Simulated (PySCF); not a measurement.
Precursor series metal swap MX4 CH3. All species are isolated molecules in the gas phase. One relaxed conformer stands for each flexible species; it need not be the lowest.

Method: B3LYP-D3(BJ)/def2-TZVP // TPSS-D3(BJ)/def2-SVP in PySCF. B3LYP has the VWN-RPA correlation part, as in Gaussian. 

```json
[
 {"species": "M = Hf ([Hf(CH3)4])", "HOMO (eV)": "-7.16", "mean distance from the central atom to its bonded neighbours (Å)": "2.231", "charge on the central atom (Mulliken) (e)": "1.39"},
 {"species": "M = Nb, oxo ([Nb(=O)(CH3)3])", "HOMO (eV)": "-7.85", "mean distance from the central atom to its bonded neighbours (Å)": "2.054", "charge on the central atom (Mulliken) (e)": "1.46"},
 {"species": "M = Ta, oxo ([Ta(=O)(CH3)3])", "HOMO (eV)": "-7.88", "mean distance from the central atom to its bonded neighbours (Å)": "2.063", "charge on the central atom (Mulliken) (e)": "1.34"},
 {"species": "M = Mo, dioxo ([Mo(=O)2(CH3)2])", "HOMO (eV)": "-8.41", "mean distance from the central atom to its bonded neighbours (Å)": "1.907", "charge on the central atom (Mulliken) (e)": "1.51"}
]
```
